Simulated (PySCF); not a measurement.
Geometry:
```tsv
atom	x (Å)	y (Å)	z (Å)
F1	0.501	0.053	-3.062
C2	-0.073	1.089	-2.517
F3	-0.552	1.931	-3.390
C4	-0.145	1.278	-1.202
F5	-0.725	2.342	-0.683
O6	0.447	0.442	-0.321
C7	-0.360	-0.414	0.380
F8	-1.226	0.244	1.149
F9	-1.067	-1.186	-0.451
C10	0.535	-1.323	1.253
F11	1.315	-2.043	0.459
F12	-0.253	-2.142	1.938
Br13	1.612	-0.288	2.474
```

How the numbers were obtained: PBE0/pcSseg-1 with gauge-including orbitals, PBE0-D3(BJ)/def2-SVP geometry, in PySCF (non-relativistic, in vacuum, single conformer, equivalent nuclei averaged).

Shifts are taken against calculated references (same method and geometry level): 13C (σ = 184.41 ppm) against TMS; 19F (σ = 177.25 ppm) against CFCl3; H2O for 17O (σ = 334.56 ppm); 79Br (σ = 2584.45 ppm) against HBr.

```json
{"atoms": "C7", "nucleus": "13C", "count": "1", "δ (ppm)": "120.5"}
{"atoms": "C4", "nucleus": "13C", "count": "1", "δ (ppm)": "136.2"}
{"atoms": "F5", "nucleus": "19F", "count": "1", "δ (ppm)": "?"}
{"atoms": "Br13", "nucleus": "79Br", "count": "1", "δ (ppm)": "776"}
{"atoms": "C10", "nucleus": "13C", "count": "1", "δ (ppm)": "133.5"}
{"atoms": "F3", "nucleus": "19F", "count": "1", "δ (ppm)": "-117.5"}
{"atoms": "C2", "nucleus": "13C", "count": "1", "δ (ppm)": "156.6"}
{"atoms": "F11/F12", "nucleus": "19F", "count": "2", "δ (ppm)": "-76.2"}
{"atoms": "F8/F9", "nucleus": "19F", "count": "2", "δ (ppm)": "-104.4"}
{"atoms": "F1", "nucleus": "19F", "count": "1", "δ (ppm)": "?"}
{"atoms": "O6", "nucleus": "17O", "count": "1", "δ (ppm)": "?"}
```

**Question.** Estimate the values marked ?.

**Answer.** 
- F1: -123.2 ppm, vinylic fluorine
- F5: -144.0 ppm, vinylic fluorine
- O6: 152.7 ppm, ether oxygen

The calculation has no spin–orbit term, so carbons bonded to Br come out too deshielded (the heavy-atom effect is absent). Shifts are as computed. Against solution values, carbons near 30 ppm lie about +2 ppm off and those near 130 ppm about +5 ppm; carbons on Br a further +13 ppm (rms about the fit 1.9 ppm; single classes can miss by 10 ppm). Of 1328 compounds with measured shifts, 309 miss one by over three times the rms of a fit or turn the order of signals round; such compounds aren't used in these exercises. Signals without a measured value on file couldn't be tested in this way; 1H shifts scatter by 0.2 ppm about their fit, and single ones miss by 0.5 ppm. Unscaled 19F shifts against computed CFCl3 carry errors that often reach 10 to 50 ppm. Experimental scales use liquid or dissolved standards, which lie at an offset from isolated H2O (liquid H2O: subtract about 36 ppm).

Cost: the PBE0/pcSseg-1 NMR shielding run behind this (13 atoms in its input) took 68 s on 2 threads of Intel Xeon Platinum 8488C, with a peak memory of 2 GiB. The host was shared, so the time is rough.
